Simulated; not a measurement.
Ionisation ladder of indium, from In to In21+. Each ion is in the ground configuration listed by NIST, and IE = E(next ion) - E(this ion). Method: Dirac Kohn-Sham, PBE, spin-unpolarised, spherical densities, finite nucleus; open shells fill j = l - 1/2 first; Fermi nuclear charge, rms radius 4.6156 fm; computed with a radial shooting solver on a logarithmic mesh with Libxc functionals.

species      configuration  IE, Delta-SCF (eV)  -e(HOMO) (eV)   HOMO  IE, NIST (eV)       kind  error (eV)
In       [Kr] 4d10 5s2 5p1               5.572          2.641  5p1/2          5.786       exp.      -0.214
In+          [Kr] 4d10 5s2              19.235         14.923  5s1/2         18.870       exp.      +0.365
In2+         [Kr] 4d10 5s1              28.319         23.667  5s1/2         28.044       exp.      +0.275
In3+             [Kr] 4d10              56.004         47.522  4d5/2          55.45       exp.      +0.554
In4+              [Kr] 4d9              73.758         64.690  4d5/2             69  semi-emp.      +4.458
In5+              [Kr] 4d8              92.598         83.007  4d5/2             90     theory      +2.598
In6+              [Kr] 4d7              112.42         102.35  4d5/2            109     theory        +3.4
In7+              [Kr] 4d6              133.15         122.64  4d5/2            130     theory        +3.1
In8+              [Kr] 4d5              154.73         143.80  4d5/2            156     theory        -1.3
In9+              [Kr] 4d4              178.46         167.07  4d3/2            178     theory        +0.5
In10+             [Kr] 4d3              201.74         189.97  4d3/2            201     theory        +0.7
In11+             [Kr] 4d2              225.76         213.63  4d3/2            226     theory        -0.2
In12+             [Kr] 4d1              250.47         238.00  4d3/2            249     theory        +1.5
In13+                 [Kr]              342.62         329.12  4p3/2            341     theory        +1.6
In14+    [Ar] 3d10 4s2 4p5              369.92         356.20  4p3/2            368     theory        +1.9
In15+    [Ar] 3d10 4s2 4p4              397.64         383.72  4p3/2            396     theory        +1.6
In16+    [Ar] 3d10 4s2 4p3              425.72         411.62  4p3/2            425     theory        +0.7
In17+    [Ar] 3d10 4s2 4p2              464.31         449.73  4p1/2            462     theory        +2.3
In18+    [Ar] 3d10 4s2 4p1              493.65         478.93  4p1/2          497.1  semi-emp.        -3.5
In19+        [Ar] 3d10 4s2              565.40         550.26  4s1/2            560     theory        +5.4
In20+        [Ar] 3d10 4s1              596.06         580.63  4s1/2          593.4  semi-emp.        +2.7
In21+            [Ar] 3d10              1044.1         1009.8  3d5/2           1043     theory        +1.1

Reference values: NIST Atomic Spectra Database (exp. = measured, semi-emp. = semi-empirical, theory = theoretical value adopted there). Errors are taken from the NIST values before rounding. The ionisation energy per charge of the ion left behind rises most, in proportion, at In+ ([Kr] 4d10 5s2), from 5.572 to 9.617 eV. Against the entries that are not theoretical the mean signed error is +0.9 % and the largest +6.4 %. Spin polarisation and multiplet splitting are left out, so open shells lie too high by an amount that depends on their filling.

Beside tabulated values, note that spin-unpolarised runs miss the spin-polarisation part of the exchange energy of open shells.

Cost: 23 timed runs behind this needed 0.07 to 0.12 s of wall time each (median 0.1 s), on one thread (processor not recorded).
